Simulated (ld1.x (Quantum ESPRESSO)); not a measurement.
mendelevium (Md): PAW pseudisation with LDA (PZ), scalar-relativistic reference atom.

```
Element                 : Md (Z = 101)
Generator               : ld1.x (Quantum ESPRESSO) 7.5
Type                    : PAW
Functional              : LDA (PZ)
Relativity              : scalar-relativistic
Frozen core             : [Rn]
Valence charge          : 15
Reference configuration : 5f13 6d0 7s2 7p0
Partial waves           : 7s (bound): rcut 1.90, rcutus 2.40 bohr; 7s channel at 1 Ry: rcut 1.90, rcutus 2.40 bohr; 7p (bound, empty): rcut 2.40, rcutus 3.30 bohr; 7p channel at 0.3 Ry: rcut 2.40, rcutus 3.30 bohr; 6d (bound, empty): rcut 2.65, rcutus 3.50 bohr; 6d channel at 5 Ry: rcut 2.65, rcutus 3.50 bohr; 5f (bound): rcut 1.00, rcutus 1.35 bohr; 5f channel at 1.35 Ry: rcut 1.00, rcutus 1.35 bohr
Local potential         : all-electron potential smoothed inside 1.70 bohr (lloc = -1)
Core correction         : Bessel-smoothed model core, default radius (core density twice the valence density)
Augmentation charge     : BESSEL, radius 1.10 bohr
```

All-electron outer shells of the reference configuration (LDA (PZ), scalar-relativistic, ld1.x):

```json
{"shell": "6s", "level (eV)": "-62.31", "outermost node (bohr)": "0.65", "outermost maximum (bohr)": "1.12"}
{"shell": "6p", "level (eV)": "-25.50", "outermost node (bohr)": "0.75", "outermost maximum (bohr)": "1.38"}
{"shell": "5f", "level (eV)": "-5.55", "outermost node (bohr)": "0.36", "outermost maximum (bohr)": "0.81"}
{"shell": "7s", "level (eV)": "-4.31", "outermost node (bohr)": "1.47", "outermost maximum (bohr)": "3.11"}
{"shell": "7p", "level (eV)": "-0.86", "outermost node (bohr)": "1.97", "outermost maximum (bohr)": "5.00"}
{"shell": "6d", "level (eV)": "-0.54", "outermost node (bohr)": "0.89", "outermost maximum (bohr)": "2.45"}
```

(1) Does the generator finish with these settings?

Results:

(1) No. ld1.x (Quantum ESPRESSO) 7.5 stopped with "run_pseudo: Errors in PS-KS equation": the pseudo-atom solver did not find the valence states with the expected number of nodes, which is the usual sign of a ghost state. Before that it printed "Warning: n=1, l=0 expected 0 nodes, found 1".

The calculation behind this lasted 1.4 s of wall time on one thread (processor not recorded).
